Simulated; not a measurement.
Results of a calculation; reference values are marked as such.
Neutral plutonium: order these configurations by energy. Level of theory: scalar-relativistic Kohn-Sham, PBEsol, spin-polarised, spherical densities, finite nucleus; Fermi nuclear charge, rms radius of each element as measured or else 0.836 A^(1/3) + 0.57 fm (a radial shooting solver on a logarithmic mesh with Libxc functionals). Open shells are filled with parallel spins first. [Rn] 5f5 6d1 7s2; [Rn] 5f5 7s2 7p1; [Rn] 5f6 6d1 7s1; [Rn] 5f6 7s1 7p1; [Rn] 5f6 7s2; [Rn] 5f7 7s1.

Answer. From the lowest, in eV above it: [Rn] 5f6 7s2 0.000; [Rn] 5f6 6d1 7s1 1.495; [Rn] 5f7 7s1 1.543; [Rn] 5f6 7s1 7p1 2.189; [Rn] 5f5 6d1 7s2 2.471; [Rn] 5f5 7s2 7p1 4.239.

Time and hardware: 6 timed runs behind this needed 0.39 to 4.2 s of wall time each (median 0.4 s), on one thread (processor not recorded).
